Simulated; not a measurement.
Results of a calculation; reference values are marked as such.
All-electron atom: Si2+ in [Ne] 3s2.

Level of theory: scalar-relativistic Kohn-Sham, PBE, spin-polarised, spherical densities, point nucleus (a radial shooting solver on a logarithmic mesh with Libxc functionals).

Energy parts (eV):
| part | energy |
|---|---|
| total | -7863.129 |
| kinetic | 7883.769 |
| electron-nucleus | -18525.312 |
| Hartree | 3326.454 |
| exchange-correlation | -548.040 |

Orbitals (lengths in bohr, moments of r in powers of bohr; r(max) is where P^2 peaks; r(90%) holds 90 % of the orbital's charge):
| orbital | occ. | eigenvalue (eV) | <r> | r(90%) | r(max) |
|---|---|---|---|---|---|
| 1s | 2 | -1807.843 | 0.1113 | 0.199 | 0.07261 |
| 2s | 2 | -160.8038 | 0.5672 | 0.894 | 0.4542 |
| 2p | 6 | -116.9098 | 0.5362 | 0.901 | 0.3874 |
| 3s | 2 | -28.5362 | 1.951 | 2.91 | 1.695 |
| 3p | 0 | -20.5041 | 2.234 | 3.39 | 1.906 |
| 3d | 0 | -10.6989 | 3.014 | 4.70 | 2.466 |

The highest occupied level is 3s at -28.536 eV. The density falls to 0.001 e/bohr^3 at r = 3.43 bohr.

Timing: the run behind this took 0.11 s of wall time on one thread (processor not recorded).
